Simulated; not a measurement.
**Worked example: C2H3I + CH4BO2 → C2H2I + CH5BO2**

Species: C2H3I (vinyl iodide) `C=CI`, singlet; CH4BO2 `CO[B]O`, doublet; C2H2I `[H]/[C]=C\I`, doublet; CH5BO2 `COBO`, singlet. A radical takes H: the energy is the difference in strength between the C–H bond broken and the B–H bond made.

Shapes, held fixed at every level: PBE0-D4/def2-TZVP. Flexible molecules stand in one conformer, not always the lowest. Programs: an electronic-structure code. Electronic energies: no zero-point or thermal term.

At B2PLYP/def2-TZVPP; 1 Eh = 2625.50 kJ/mol:

```
species  energy (Eh)
  C2H3I  -375.484186
 CH4BO2  -215.757957
  C2H2I  -374.805192
 CH5BO2  -216.434253
```

**Question.** Work out ΔE of the reaction at this level.

**Answer.** 
1. Products less reactants: (-374.805192) + (-216.434253) − [(-375.484186) + (-215.757957)] = 0.002698 Eh = +7.1 kJ/mol.

Other levels give -7.3 (HF/def2-TZVPP) to +12.7 kJ/mol (PBE0-D4/def2-TZVPP). No measured value is set beside it here. Spin contamination: C2H2I (⟨S²⟩ up to 0.98). Open shells run unrestricted. For atoms past krypton def2 sets carry core potentials with scalar relativity. Outer-core shells of I are correlated, in sets that cover them unevenly.

Timing: 31 timed runs behind this (inputs of 5 to 9 atoms) took 1.2 to 74 s of wall time each (median 3.4 s), on 2 to 4 threads of AMD EPYC 7R13 or Arm Neoverse V1 (where recorded), plus one NVIDIA H100 GPU for one of the runs. Some hosts and some GPUs were shared, so the times are rough. The program was a development build.
